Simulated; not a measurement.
U47+, 45 electrons, occupied as [Kr] 4d9 (the NIST ground configuration).

All-electron calculation, scalar-relativistic Kohn-Sham, PBEsol, spin-polarised, spherical densities, finite nucleus; open shells are filled with parallel spins first (spin-orbit coupling, left out, can overturn this in heavy ions); Fermi nuclear charge, rms radius 5.8571 fm. Program: a radial shooting solver on a logarithmic mesh with Libxc functionals.

Energy parts (hartree):
| part | energy |
|---|---|
| total | -26486.5026 |
| kinetic | 31349.5912 |
| electron-nucleus | -63254.1697 |
| Hartree | 5791.6367 |
| exchange-correlation | -373.5609 |

Orbitals (lengths in bohr, moments of r in powers of bohr):
orbital,occ.,eigenvalue (hartree),<1/r>
1s up,1,-4339.751,122.5
1s down,1,-4339.749,122.5
2s up,1,-877.6164,28.88
2s down,1,-877.5653,28.88
2p up,3,-743.4786,24.15
2p down,3,-743.4344,24.15
3s up,1,-281.0876,10.73
3s down,1,-281.0593,10.73
3p up,3,-243.6441,9.406
3p down,3,-243.6132,9.407
3d up,5,-211.5695,8.720
3d down,5,-211.5253,8.720
4s up,1,-123.1308,5.035
4s down,1,-123.0225,5.034
4p up,3,-109.7451,4.522
4p down,3,-109.6393,4.521
4d up,5,-97.11470,4.193
4d down,4,-97.00786,4.193

The highest occupied level is 4d down at -2639.7 eV. Summed over all electrons, <r^2> = 2.371 bohr^2, which gives a Langevin (diamagnetic) susceptibility term of -1.88 x 10^-6 cm^3/mol. The spin density at the nucleus is -25.92 e/bohr^3 (1s -3.92, 2s -27.40, 3s -0.73, 4s 6.13). Spin moment in Bohr magnetons: 1.

The run behind this took 0.19 s (wall time) on one thread (processor not recorded).
